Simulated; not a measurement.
Stretching the Bi1–H2 bond in BiH3 (SMILES [BiH3]) (multiplicity 1 held, fragments rigid). Energies count from the point at 1.797 Å.
Geometry at that point (charge 0, multiplicity 1):
```xyz
4

Bi     0.001    -0.001     0.036
H     -1.470    -0.213    -0.974
H      0.920    -1.103    -1.045
H      0.497     1.411    -0.957
```

R- and RO- levels are restricted; in cc, def2 and unpolarised 6-31G sets they are followed outwards from rest. Active spaces are followed from a long bond inwards. Curves can end on different states.

Cores are frozen in the correlated methods. Filled d and f shells under p-block atoms count as core.

The values were computed with an electronic-structure code (Gaussian basis) for Hartree–Fock, density functionals and correlated methods. Each number belongs to the level named beside it. In def2 rows elements past Kr take small-core potentials, without spin–orbit coupling.

R-PBE/def2-TZVPP gives 383.1 kJ/mol for the energy at R = 5.749 Å.

**Question.** Predict the shift from PBE, with its sign, for: R-r2SCAN/def2-TZVPP, R-wB97X-V/def2-TZVPP, R-MP2/def2-TZVPP, R-CCSD(T)/def2-TZVPP, SC-NEVPT2 on CASSCF(2,2)/def2-TZVPP, FIC-MRCISD+Q on CASSCF(2,2)/def2-TZVPP.

**Answer.** R-r2SCAN/def2-TZVPP 32.6; R-wB97X-V/def2-TZVPP 180.1; R-MP2/def2-TZVPP -35.7; R-CCSD(T)/def2-TZVPP -172.8; SC-NEVPT2 on CASSCF(2,2)/def2-TZVPP -133.2; FIC-MRCISD+Q on CASSCF(2,2)/def2-TZVPP -121.5 kJ/mol. 2 of 6 lie above PBE; the widest gap is to R-wB97X-V/def2-TZVPP. With the bond this far stretched, restricted CCSD(T) breaks down and falls below both multireference values: that is a failure of the method, not the bond's true energy.

Doubts at one or more of the structures used: a restricted determinant that unrestricted orbitals would lower (R-PBE/def2-TZVPP, R-r2SCAN/def2-TZVPP, R-wB97X-V/def2-TZVPP, R-MP2/def2-TZVPP, R-CCSD(T)/def2-TZVPP); other coupled-cluster roots lie near (R-CCSD(T)/def2-TZVPP); T1 above 0.05 (R-CCSD(T)/def2-TZVPP).

The program is a first-principles code.
